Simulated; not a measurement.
Results of a calculation; reference values are marked as such.
Q: Po27+, 57 electrons, occupied as [Kr] 4d10 4f11 (the NIST ground configuration). Level of theory: Dirac Kohn-Sham, relativistic LDA (MacDonald-Vosko exchange, VWN5 correlation), spin-unpolarised, spherical densities, finite nucleus; open shells fill j = l - 1/2 first; Fermi nuclear charge, rms radius 5.5628 fm (a radial shooting solver on a logarithmic mesh with Libxc functionals). Some entries of the table are withheld. Estimate them.

| orbital | occ. | eigenvalue (hartree) | <1/r> (bohr^-1) | <r> (bohr) |
|---|---|---|---|---|
| 1s1/2 | 2 | -3423.595 | 104.6 | 0.01562 |
| 2s1/2 | 2 | -642.2729 | 25.99 | 0.06495 |
| 2p1/2 | 2 | -619.2912 | (1) | 0.05312 |
| 2p3/2 | 4 | -530.2650 | (2) | 0.06224 |
| 3s1/2 | 2 | -177.8483 | 9.547 | 0.1685 |
| 3p1/2 | 2 | -167.3309 | 9.464 | 0.1589 |
| 3p3/2 | 4 | -147.2339 | 8.023 | 0.1754 |
| 3d3/2 | 4 | -129.8924 | (3) | 0.1519 |
| 3d5/2 | 6 | -125.6142 | (4) | 0.1569 |
| 4s1/2 | 2 | -62.32106 | 4.148 | 0.3648 |
| 4p1/2 | 2 | -57.67726 | 4.051 | 0.3637 |
| 4p3/2 | 4 | -52.41954 | 3.559 | 0.3953 |
| 4d3/2 | 4 | -44.81244 | 3.396 | 0.3922 |
| 4d5/2 | 6 | -43.78937 | 3.289 | 0.4016 |
| 4f5/2 | 6 | -33.89209 | 3.043 | 0.3880 |
| 4f7/2 | 5 | -33.62960 | 3.004 | 0.3922 |

A: 
(1) 2p1/2 <1/r> (bohr^-1): 25.95
(2) 2p3/2 <1/r> (bohr^-1): 20.47
(3) 3d3/2 <1/r> (bohr^-1): 7.930
(4) 3d5/2 <1/r> (bohr^-1): 7.613

Cost: the calculation behind this needed 0.12 s of wall time on one thread (processor not recorded).
